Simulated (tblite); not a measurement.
A geometry optimisation, step by step.

Compound: C₂H₇ClSi₂.
Atom-mapped SMILES: `[CH2:1]=[CH:2][Si@H:3]([SiH3:4])[Cl:5]` (hydrogens: H6, H7 on C1; H8 on C2; H9 on Si3; H10, H11, H12 on Si4)

Computed with GFN2-xTB (tblite), gas phase: L-BFGS steps from a force-field or distance-geometry start until the largest atomic force falls under 0.01 eV/Å. 6 of its 33 geometries are shown.

Step 0: E = -430.9659 eV, largest atomic force 1.763 eV/Å
```
atom  x, y, z in Å  |  force x, y, z in eV/Å
C1     -2.148   -0.673    0.151   -0.150  -0.464  -1.694
C2     -1.200   -0.240   -0.685   -0.324   0.231   1.273
Si3     0.118    0.843    0.078   -0.866   1.271   0.128
Si4     2.100   -0.144    0.031    0.947  -1.288   0.618
Cl5    -0.436    1.501    1.990    0.155  -0.228  -0.771
H6     -2.924   -1.310   -0.291    0.090   0.199   0.801
H7     -2.149   -0.378    1.183   -0.294  -0.206  -0.026
H8     -1.163   -0.512   -1.725   -0.116  -0.080  -0.036
H9      0.228    2.030   -0.791   -0.227   0.163   0.158
H10     2.768    0.271   -1.174    0.394   0.088  -0.342
H11     2.849    0.243    1.232    0.200  -0.148  -0.156
H12     1.959   -1.632   -0.024    0.193   0.460   0.047
```

Step 6: E = -431.2362 eV, largest atomic force 0.336 eV/Å
```
atom  x, y, z in Å  |  force x, y, z in eV/Å
C1     -2.183   -0.695    0.101   -0.163  -0.060   0.171
C2     -1.209   -0.197   -0.642   -0.165  -0.112   0.011
Si3     0.136    0.922    0.057   -0.173  -0.045  -0.285
Si4     2.141   -0.180    0.050    0.148  -0.105   0.074
Cl5    -0.433    1.492    1.912   -0.035   0.101   0.098
H6     -2.979   -1.352   -0.224    0.201   0.035  -0.213
H7     -2.227   -0.436    1.140   -0.134   0.057   0.303
H8     -1.163   -0.492   -1.679    0.075   0.083  -0.173
H9      0.178    2.119   -0.791   -0.102   0.112   0.049
H10     2.822    0.256   -1.171    0.163  -0.078   0.038
H11     2.921    0.209    1.231    0.092  -0.148  -0.128
H12     1.997   -1.645   -0.011    0.092   0.160   0.054
```

Step 13: E = -431.2908 eV, largest atomic force 0.177 eV/Å
```
atom  x, y, z in Å  |  force x, y, z in eV/Å
C1     -2.211   -0.701    0.124   -0.036  -0.029  -0.056
C2     -1.244   -0.197   -0.626    0.029   0.048   0.012
Si3     0.117    0.935    0.018    0.151  -0.056  -0.051
Si4     2.158   -0.171    0.047    0.042   0.016  -0.008
Cl5    -0.431    1.515    1.883   -0.028   0.073   0.159
H6     -2.961   -1.374   -0.262    0.001  -0.001   0.005
H7     -2.297   -0.450    1.170   -0.015  -0.015  -0.035
H8     -1.181   -0.472   -1.672   -0.074  -0.036   0.013
H9      0.120    2.173   -0.775   -0.044  -0.025  -0.017
H10     2.904    0.219   -1.154    0.034  -0.022   0.022
H11     2.990    0.155    1.211   -0.033  -0.007  -0.052
H12     2.036   -1.633    0.011   -0.028   0.053   0.008
```

Step 19: E = -431.2958 eV, largest atomic force 0.073 eV/Å
```
atom  x, y, z in Å  |  force x, y, z in eV/Å
C1     -2.215   -0.701    0.121   -0.015  -0.020  -0.014
C2     -1.244   -0.193   -0.623    0.013   0.006   0.016
Si3     0.125    0.934    0.024    0.000  -0.028  -0.001
Si4     2.171   -0.167    0.042   -0.043   0.059  -0.008
Cl5    -0.426    1.530    1.897    0.029  -0.003  -0.015
H6     -2.959   -1.377   -0.273   -0.013   0.017   0.001
H7     -2.310   -0.456    1.166   -0.005  -0.011   0.004
H8     -1.200   -0.475   -1.669    0.028   0.020   0.010
H9      0.101    2.168   -0.777   -0.011  -0.022  -0.001
H10     2.930    0.210   -1.153    0.022  -0.004  -0.007
H11     2.998    0.151    1.205    0.021   0.023   0.023
H12     2.030   -1.624    0.015   -0.025  -0.037  -0.009
```

Step 26: E = -431.2976 eV, largest atomic force 0.020 eV/Å
```
atom  x, y, z in Å  |  force x, y, z in eV/Å
C1     -2.222   -0.706    0.118   -0.002   0.005   0.002
C2     -1.244   -0.197   -0.616    0.006  -0.007   0.001
Si3     0.126    0.928    0.028    0.000   0.012   0.011
Si4     2.176   -0.159    0.040   -0.001   0.000  -0.003
Cl5    -0.407    1.536    1.901    0.012  -0.007   0.003
H6     -2.971   -1.371   -0.282   -0.003   0.008  -0.012
H7     -2.318   -0.467    1.165   -0.003  -0.010   0.008
H8     -1.191   -0.466   -1.664   -0.006  -0.011  -0.003
H9      0.086    2.153   -0.782    0.000   0.012  -0.016
H10     2.950    0.203   -1.151   -0.008   0.002   0.003
H11     3.004    0.162    1.204   -0.002   0.001   0.002
H12     2.013   -1.616    0.013    0.006  -0.006   0.005
```

Step 32: E = -431.2978 eV, largest atomic force 0.009 eV/Å
```
atom  x, y, z in Å  |  force x, y, z in eV/Å
C1     -2.223   -0.706    0.118    0.002   0.000   0.001
C2     -1.242   -0.199   -0.613   -0.007   0.006  -0.002
Si3     0.127    0.930    0.028   -0.002  -0.004  -0.002
Si4     2.175   -0.159    0.040    0.008  -0.005  -0.001
Cl5    -0.399    1.535    1.904    0.004   0.001  -0.001
H6     -2.974   -1.366   -0.288    0.000   0.001  -0.001
H7     -2.321   -0.473    1.167   -0.002   0.001  -0.003
H8     -1.191   -0.468   -1.662    0.001   0.000   0.002
H9      0.084    2.154   -0.787   -0.003  -0.003   0.003
H10     2.949    0.203   -1.150   -0.004   0.003  -0.004
H11     3.003    0.164    1.204   -0.003   0.000   0.002
H12     2.014   -1.616    0.014    0.005   0.002   0.005
```

Task: Summarise the path.

Result: The energy falls by 7.65 kcal/mol from step 0 to step 32; nine tenths of that is first reached at step 8. It falls at every step. The largest force goes from 1.763 to 0.009 eV/Å. Among the bonds Si3–Si4 changes most, from 2.215 to 2.320 Å; the atoms move by 0.130 Å rms after alignment.

The cost below is that of the whole relaxation. Time: 0.34 s of wall time. Hardware: Arm Neoverse N1, one thread, shared host with 64 logical CPUs at a one-minute load of 55.
